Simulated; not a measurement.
Species: Ta+. Configuration: [Xe] 4f14 5d3 6s1 (the NIST ground configuration).

Method: Dirac Kohn-Sham, AM05, spin-unpolarised, spherical densities, finite nucleus; open shells fill j = l - 1/2 first; Fermi nuclear charge, rms radius 5.3507 fm; computed with a radial shooting solver on a logarithmic mesh with Libxc functionals.

Energy parts (hartree):
| part | energy |
|---|---|
| total | -15614.4400 |
| kinetic | 17516.8844 |
| electron-nucleus | -38927.8067 |
| Hartree | 6104.6585 |
| exchange-correlation | -308.1761 |

Orbitals (lengths in bohr, moments of r in powers of bohr; <r^-3> diverges for s and p1/2):
1s1/2: occ. 2; eigenvalue (hartree) -2469.826; <r> 0.01868; <r^2> 0.0004794
2s1/2: occ. 2; eigenvalue (hartree) -424.3419; <r> 0.07839; <r^2> 0.007326
2p1/2: occ. 2; eigenvalue (hartree) -405.7171; <r> 0.06490; <r^2> 0.005237
2p3/2: occ. 4; eigenvalue (hartree) -359.1009; <r> 0.07273; <r^-3> 15560; <r^2> 0.006440
3s1/2: occ. 2; eigenvalue (hartree) -97.37920; <r> 0.2045; <r^2> 0.04794
3p1/2: occ. 2; eigenvalue (hartree) -89.07324; <r> 0.1944; <r^2> 0.04402
3p3/2: occ. 4; eigenvalue (hartree) -79.03959; <r> 0.2089; <r^-3> 3498; <r^2> 0.05066
3d3/2: occ. 4; eigenvalue (hartree) -64.95654; <r> 0.1830; <r^-3> 603.9; <r^2> 0.03935
3d5/2: occ. 6; eigenvalue (hartree) -62.76896; <r> 0.1875; <r^-3> 516.0; <r^2> 0.04117
4s1/2: occ. 2; eigenvalue (hartree) -20.02789; <r> 0.4589; <r^2> 0.2381
4p1/2: occ. 2; eigenvalue (hartree) -16.60214; <r> 0.4646; <r^2> 0.2460
4p3/2: occ. 4; eigenvalue (hartree) -14.28493; <r> 0.4979; <r^-3> 807.4; <r^2> 0.2822
4d3/2: occ. 4; eigenvalue (hartree) -8.64246; <r> 0.5166; <r^-3> 121.6; <r^2> 0.3098
4d5/2: occ. 6; eigenvalue (hartree) -8.21661; <r> 0.5282; <r^-3> 101.7; <r^2> 0.3237
4f5/2: occ. 6; eigenvalue (hartree) -1.19867; <r> 0.6341; <r^-3> 17.79; <r^2> 0.5119
4f7/2: occ. 8; eigenvalue (hartree) -1.12574; <r> 0.6451; <r^-3> 16.93; <r^2> 0.5312
5s1/2: occ. 2; eigenvalue (hartree) -2.92814; <r> 1.102; <r^2> 1.366
5p1/2: occ. 2; eigenvalue (hartree) -1.93413; <r> 1.221; <r^2> 1.692
5p3/2: occ. 4; eigenvalue (hartree) -1.61114; <r> 1.328; <r^-3> 110.1; <r^2> 2.006
5d3/2: occ. 3; eigenvalue (hartree) -0.39211; <r> 2.067; <r^-3> 6.970; <r^2> 5.127
5d5/2: occ. 0; eigenvalue (hartree) -0.36869; <r> 2.146; <r^-3> 5.586; <r^2> 5.530
6s1/2: occ. 1; eigenvalue (hartree) -0.42186; <r> 3.074; <r^2> 10.66

The highest occupied level is 5d3/2 at -10.670 eV. The density falls to 0.001 e/bohr^3 at r = 4.36 bohr. Summed over all electrons, <r^2> = 53.62 bohr^2, which gives a Langevin (diamagnetic) susceptibility term of -42.5 x 10^-6 cm^3/mol. For comparison, the ionisation energy in NIST's Atomic Spectra Database is 16.2 eV (semi-empirical). In exact Kohn-Sham theory the highest level is minus the ionisation energy, but local and semilocal functionals leave it too shallow, through self-interaction and a potential that decays too fast; potentials with the right tail come closer.

Beside tabulated values, note that spin-unpolarised runs miss the spin-polarisation part of the exchange energy of open shells.

Run time: the run behind this needed 0.25 s (wall time) on one thread (processor not recorded).
